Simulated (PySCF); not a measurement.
Isomers of C6H13F.

All values: PBE0/pcSseg-1 (PySCF) at GFN2-xTB geometries, gas phase, one conformer each.

Question: Rank by LUMO energy, highest first.
A. `[CH3:1][CH2:2][CH2:3][C:4]([CH3:5])([CH3:6])[F:7]` with C1–C2–C3–C4 -172°, C2–C3–C4–C5 179°
B. `[CH3:1][CH:2]([CH3:3])[CH2:4][CH2:5][CH2:6][F:7]` with C1–C2–C4–C5 -64°, C2–C4–C5–C6 -175°, C4–C5–C6–F7 66°
C. `[CH3:1][C:2]([CH3:3])([CH3:4])[CH2:5][CH2:6][F:7]` with C2–C5–C6–F7 180°

Answer: B (1.50 eV), A (1.37 eV), C (1.19 eV).

Question: Rank by the highest Hirshfeld charge on any atom, highest value first.
A. `[CH3:1][CH:2]([CH3:3])[C:4]([CH3:5])([CH3:6])[F:7]` with C1–C2–C4–C5 -60°
B. `[CH3:1][CH2:2][C@@H:3]([CH3:4])[C@@H:5]([CH3:6])[F:7]` with C1–C2–C3–C4 -67°, C2–C3–C5–C6 55°
C. `[CH3:1][CH:2]([CH3:3])[C@@H:4]([CH3:5])[CH2:6][F:7]` with C1–C2–C4–C5 161°, C2–C4–C6–F7 166°

Answer: A (+0.114 e), B (+0.069 e), C (+0.042 e).

All values together:

```csv
SMILES,μ (D),HOMO (eV),LUMO (eV),lowest IAO charge (e),highest IAO charge (e),lowest Hirshfeld charge (e),highest Hirshfeld charge (e)
CC(C)CCCF,1.75,-8.75,1.50,-0.419 (C),+0.139 (H),-0.124 (F),+0.043 (H)
CCCC(C)(C)F,1.77,-8.72,1.37,-0.434 (C),+0.329 (C),-0.129 (C),+0.113 (C)
CCC(C)(C)CF,1.67,-8.72,1.35,-0.420 (C),+0.146 (H),-0.122 (C),+0.043 (H)
CC(C)C(C)(C)F,1.80,-8.67,1.37,-0.434 (C),+0.323 (C),-0.129 (C),+0.114 (C)
CCCC[C@H](C)F,1.78,-8.71,1.51,-0.437 (C),+0.194 (C),-0.127 (C),+0.070 (C)
CC(C)[C@@H](C)CF,1.93,-8.70,1.30,-0.421 (C),+0.150 (H),-0.123 (C/F),+0.042 (H)
CCC(C)(F)CC,1.85,-8.68,1.34,-0.433 (C),+0.323 (C),-0.129 (C),+0.112 (C)
CC[C@@H](C)[C@@H](C)F,1.87,-8.66,1.39,-0.436 (C),+0.188 (C),-0.127 (C),+0.069 (C)
CCCCCCF,1.75,-8.68,1.51,-0.416 (C),+0.140 (H),-0.124 (F),+0.043 (H)
CC(C)(C)CCF,2.02,-8.77,1.19,-0.418 (C),+0.138 (H),-0.130 (F),+0.040 (H)
```

Conformers: `[CH3:1][CH:2]([CH3:3])[CH2:4][CH2:5][CH2:6][F:7]` with C1–C2–C4–C5 -64°, C2–C4–C5–C6 -175°, C4–C5–C6–F7 66°; `[CH3:1][CH2:2][CH2:3][C:4]([CH3:5])([CH3:6])[F:7]` with C1–C2–C3–C4 -172°, C2–C3–C4–C5 179°; `[CH3:1][CH2:2][C:3]([CH3:4])([CH3:5])[CH2:6][F:7]` with C1–C2–C3–C4 180°, C2–C3–C6–F7 55°; `[CH3:1][CH:2]([CH3:3])[C:4]([CH3:5])([CH3:6])[F:7]` with C1–C2–C4–C5 -60°; `[CH3:1][CH2:2][CH2:3][CH2:4][C@H:5]([CH3:6])[F:7]` with C1–C2–C3–C4 180°, C2–C3–C4–C5 180°, C3–C4–C5–C6 -178°; `[CH3:1][CH:2]([CH3:3])[C@@H:4]([CH3:5])[CH2:6][F:7]` with C1–C2–C4–C5 161°, C2–C4–C6–F7 166°; `[CH3:1][CH2:2][C:3]([CH3:4])([F:5])[CH2:6][CH3:7]` with C1–C2–C3–C4 177°, C2–C3–C6–C7 -60°; `[CH3:1][CH2:2][C@@H:3]([CH3:4])[C@@H:5]([CH3:6])[F:7]` with C1–C2–C3–C4 -67°, C2–C3–C5–C6 55°; `[CH3:1][CH2:2][CH2:3][CH2:4][CH2:5][CH2:6][F:7]` with C1–C2–C3–C4 180°, C2–C3–C4–C5 180°, C3–C4–C5–C6 180°, C4–C5–C6–F7 64°; `[CH3:1][C:2]([CH3:3])([CH3:4])[CH2:5][CH2:6][F:7]` with C2–C5–C6–F7 180°.

Run times: 10 timed runs behind this (PBE0/pcSseg-1 NMR shielding; inputs of 20 atoms) needed 14 s to 3.2 min of wall time each (median 34 s), on one thread of various AMD EPYC, Arm Neoverse and Intel Xeon processors (where recorded). Some hosts were shared, so the times are rough.
